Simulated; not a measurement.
Fl, 114 electrons, occupied as [Rn] 5f14 6d10 7p2 6f2 (a chosen configuration; the ground configuration is not known).

All-electron calculation, Dirac Kohn-Sham, PBE, spin-unpolarised, spherical densities, point nucleus; open shells are shared between the two j in proportion to 2j + 1. Program: a radial shooting solver on a logarithmic mesh with Libxc functionals.

Energy parts (hartree):
total: -49959.7990
kinetic: 75261.9960
electron-nucleus: -142063.2018
Hartree: 17574.7606
exchange-correlation: -733.3538

Orbitals (lengths in bohr, moments of r in powers of bohr):
orbital      occ.  eigenvalue (hartree)   <1/r>  small-component weight
1s1/2           2             -7459.764   203.5                2.20e-01
2s1/2           2             -1530.735   54.77                5.45e-02
2p1/2           2             -1482.034   54.23                5.46e-02
2p3/2           4             -1037.086   29.37                4.03e-02
3s1/2           2             -411.8238   18.86                1.91e-02
3p1/2           2             -390.5971   18.62                1.90e-02
3p3/2           4             -282.5580   12.00                1.48e-02
3d3/2           4             -253.6618   11.90                1.47e-02
3d5/2           6             -235.8237   10.98                1.38e-02
4s1/2           2             -119.0516   7.927                7.46e-03
4p1/2           2             -109.1173   7.762                7.34e-03
4p3/2           4             -78.15283   5.521                5.71e-03
4d3/2           4             -64.04360   5.353                5.47e-03
4d5/2           6             -59.19585   5.025                5.15e-03
4f5/2           6             -40.70589   4.815                4.79e-03
4f7/2           8             -39.27153   4.693                4.66e-03
5s1/2           2             -31.85548   3.640                2.85e-03
5p1/2           2             -27.48486   3.506                2.73e-03
5p3/2           4             -18.51184   2.642                2.06e-03
5d3/2           4             -12.53513   2.441                1.82e-03
5d5/2           6             -11.29418   2.306                1.69e-03
5f5/2           6              -4.20682   1.948                1.26e-03
5f7/2           8              -3.93632   1.897                1.21e-03
6s1/2           2              -6.49363   1.626                8.76e-04
6p1/2           2              -4.90645   1.503                7.71e-04
6p3/2           4              -2.95415   1.134                5.11e-04
6d3/2           4              -1.19731  0.8928                3.23e-04
6d5/2           6              -1.03087  0.8320                2.84e-04
6f5/2    0.857143              -0.02051  0.1298                4.95e-06
6f7/2     1.14286              -0.02028  0.1277                4.70e-06
7s1/2           0              -0.99510  0.6376                1.68e-04
7p1/2    0.666667              -0.62186  0.5388                1.20e-04
7p3/2     1.33333              -0.38310  0.4071                7.14e-05
7d3/2           0              -0.10694  0.2412                2.45e-05
7d5/2           0              -0.09726  0.2254                2.16e-05

The highest occupied level is 6f7/2 at -0.552 eV. The configuration is held as typed, so some empty levels lie below it. Summed over all electrons, <r^2> = 293.0 bohr^2, which gives a Langevin (diamagnetic) susceptibility term of -232 x 10^-6 cm^3/mol. The density falls to 0.001 e/bohr^3 at r = 4.62 bohr.

Cost: the calculation behind this took 0.23 s of wall time on one thread (processor not recorded).
